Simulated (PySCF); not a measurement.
Zero-point energy (kcal/mol) of eight compounds of closed-shell metals: PBE-D3(BJ) beside PBE0-D3(BJ), computed with PySCF for isolated molecules in the bases named; differences from unrounded values. The eight are the first of their class met in an unordered collection, after screening for sound electronic states; none was chosen by its value. Each level has its own optimised geometry.

```csv
molecule,basis,PBE0-D3(BJ)
"AlCl, SMILES [Al][Cl] (connectivity only; charge and spin as stated), neutral, multiplicity 1",def2-TZVPD,0.67
"CH5AlS2, SMILES [Al]([SH])([CH3])[SH]",def2-SVP,34.33
"Mg(NMe2)(SeH) (C2H7MgNSe), SMILES [Mg]([N](C)C)[SeH]",def2-SVP,55.79
"Ga(F)2(OH)(SH2) (F2GaH3OS), SMILES S.[Ga]([OH])([F])[F] (of its parts, which are bonded in the computed structure), neutral, multiplicity 1",def2-SVP,22.39
"Ga(H)(Br)(OMe) (CH4BrGaO), SMILES C[O][GaH][Br]",def2-SVP,31.22
"Al(H)2(Me)(AsH3) (CH₈AlAs), SMILES [AsH3].[CH3][AlH2] (of its parts, which are bonded in the computed structure), neutral, multiplicity 1",def2-SVP,45.97
"Ga(F)(Me)2(OH2) (C2H8FGaO), SMILES O.[CH3][Ga]([F])[CH3] (of its parts, which are bonded in the computed structure), neutral, multiplicity 1",def2-SVP,62.33
"Al(Cl)2(OEt) (C₂H₅AlCl₂O), SMILES CC[O][Al]([Cl])[Cl]",def2-SVP,46.63
```

### Question
Estimate the PBE-D3(BJ) values and say how PBE-D3(BJ) differs from PBE0-D3(BJ) over the set. (The exact figures need the calculation; the answer reports its results.)

### Answer

```json
[
 {"molecule": "AlCl, SMILES [Al][Cl] (connectivity only; charge and spin as stated), neutral, multiplicity 1", "PBE-D3(BJ)": "0.65", "difference": "-0.02"},
 {"molecule": "CH5AlS2, SMILES [Al]([SH])([CH3])[SH]", "PBE-D3(BJ)": "33.26", "difference": "-1.07"},
 {"molecule": "Mg(NMe2)(SeH) (C2H7MgNSe), SMILES [Mg]([N](C)C)[SeH]", "PBE-D3(BJ)": "53.89", "difference": "-1.90"},
 {"molecule": "Ga(F)2(OH)(SH2) (F2GaH3OS), SMILES S.[Ga]([OH])([F])[F] (of its parts, which are bonded in the computed structure), neutral, multiplicity 1", "PBE-D3(BJ)": "21.51", "difference": "-0.89"},
 {"molecule": "Ga(H)(Br)(OMe) (CH4BrGaO), SMILES C[O][GaH][Br]", "PBE-D3(BJ)": "30.07", "difference": "-1.15"},
 {"molecule": "Al(H)2(Me)(AsH3) (CH₈AlAs), SMILES [AsH3].[CH3][AlH2] (of its parts, which are bonded in the computed structure), neutral, multiplicity 1", "PBE-D3(BJ)": "44.42", "difference": "-1.54"},
 {"molecule": "Ga(F)(Me)2(OH2) (C2H8FGaO), SMILES O.[CH3][Ga]([F])[CH3] (of its parts, which are bonded in the computed structure), neutral, multiplicity 1", "PBE-D3(BJ)": "60.36", "difference": "-1.97"},
 {"molecule": "Al(Cl)2(OEt) (C₂H₅AlCl₂O), SMILES CC[O][Al]([Cl])[Cl]", "PBE-D3(BJ)": "45.07", "difference": "-1.56"}
]
```
PBE-D3(BJ) lies below PBE0-D3(BJ) in 8 and above it in 0 of the eight; the mean signed difference is -1.26 and the largest -1.97 kcal/mol.
